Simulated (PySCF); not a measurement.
Al2H6, neutral, multiplicity 1. Atoms are numbered in the order given.

```xyz
8

Al     0.0000     0.0000     1.2991
Al     0.0000     0.0000    -1.2991
H     -1.1580     0.0000     0.0000
H      0.0000     1.4192     1.9874
H      0.0000    -1.4192     1.9874
H      1.1580     0.0000     0.0000
H      0.0000     1.4192    -1.9874
H      0.0000    -1.4192    -1.9874
```
Charge 0, spin multiplicity 1.

Coordinates come from a PBE0-D3(BJ)/def2-TZVP optimisation. The isomer is the one that the SMILES or the coordinates give; other isomers of the formula were not compared.

Method: r2SCAN/def2-TZVPD run with PySCF.

Mulliken values depend strongly on the basis, most of all with diffuse functions as here. Atomic charges (e):

```csv
atom,Mulliken,IAO
Al1,0.44,[?]
Al2,0.44,[?]
H3,-0.12,[?]
H4,-0.16,[?]
H5,-0.16,[?]
H6,-0.12,[?]
H7,-0.16,[?]
H8,-0.16,[?]
```

Problem. Complete the blanks. (An estimate is asked for; the answer gives what the named calculation found.)

Solution. 
- Al1, IAO: 0.59
- Al2, IAO: 0.59
- H3, IAO: -0.21
- H4, IAO: -0.19
- H5, IAO: -0.19
- H6, IAO: -0.21
- H7, IAO: -0.19
- H8, IAO: -0.19
